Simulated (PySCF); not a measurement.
NICS in rings of unrelated molecules.

Probes without a nucleus sit at each ring's centroid and 1 Å off its mean plane on both sides; NICS is minus the shielding there, NICSzz its component along the normal. Level: GIAO PBE0/pcSseg-1 (PySCF, non-relativistic, gas phase) on the GFN2-xTB geometries, one conformer each. Atom numbers follow the mapped SMILES.

Problem. Order these rings by mean NICS(1)zz, lowest (most negative) first (ppm).
A. ring C2–C3–C4–C8–O9 in `[SiH3:1][c:2]1[cH:3][c:4]([CH:5]2[CH2:6][CH2:7]2)[cH:8][o:9]1`
B. ring C6–C8–C9 in `[CH:1]#[C:2][Si@H:3]([SiH2:4][CH3:5])[C:6]1([Cl:7])[CH2:8][CH2:9]1`
C. ring C3–C4–P5–C6–C7 in `[CH2:1]=[CH:2][c:3]1[cH:4][p-:5][cH:6][c:7]1[CH3:8]` (charge -1)
D. ring C4–C5–C6–S7 in `[PH2:1][SiH2:2][SiH2:3][C@@H:4]1[CH2:5][CH2:6][S:7]1`
E. ring C3–C4–C5–C6–O8 in `[CH3:1][O:2][C@@H:3]1[CH:4]=[CH:5][C:6](=[O:7])[O:8]1`
F. ring C3–C4–O5–C6–C7–O8 in `[OH:1][CH2:2][C:3]1=[CH:4][O:5][CH:6]=[CH:7][O:8]1`
G. ring C2–Si3–C4–Si5–C7–Si8 in `[F:1][C@H:2]1[SiH2:3][CH2:4][Si@H:5]([PH2:6])[CH2:7][SiH2:8]1`

Solution. A (-25.7), C (-24.6), B (-23.3), E (-5.5), G (3.8), D (8.1), F (21.2).

```csv
SMILES,ring,NICS(0),NICS(1),NICS(1)zz,HOMA,rms pucker (Å),ring atoms with four or more neighbours
[SiH3]c1cc(C2CC2)co1,5-membered ring with O; formal bonds all aromatic,-11.4,-10.4,-25.7,0.47,0.00,0
C=Cc1c[p-]cc1C,5-membered ring with P; formal bonds all aromatic,-10.2,-10.1,-24.6,0.83,0.00,0
C#C[Si@H]([SiH2]C)C1(Cl)CC1,3-membered carbocycle; formal bonds all single,-43.4,-8.6,-23.3,–,0.00,3
CO[C@@H]1C=CC(=O)O1,"5-membered ring with O; formal bonds 1 double, 4 single",-3.7,-4.3,-5.5,–,0.01,1
F[C@H]1[SiH2]C[Si@H](P)C[SiH2]1,6-membered ring with 3 Si; formal bonds all single,-1.2,-1.4,3.8,–,0.28,6
P[SiH2][SiH2][C@@H]1CCS1,4-membered ring with S; formal bonds all single,-0.6,1.2,8.1,–,0.10,3
OCC1=COC=CO1,"6-membered ring with 2 O; formal bonds 2 double, 4 single",8.5,5.3,21.2,-0.99,0.01,0
```

NICS(0) gives another order. The isotropic NICS(1) gives the same order. HOMA uses Krygowski's 1993 parameters; it is left out where a ring has a four-coordinate atom, a triple bond, no multiple bond or a kind of bond without parameters. NICS(1) and NICS(1)zz are means over the two faces.

Run times: 7 timed runs behind this (PBE0/pcSseg-1 NMR shielding; inputs of 14 to 20 atoms) took 16 to 88 s of wall time each (median 67 s), on one thread of Arm Neoverse N1 or Arm Neoverse V2 (where recorded). Some hosts were shared with other jobs.
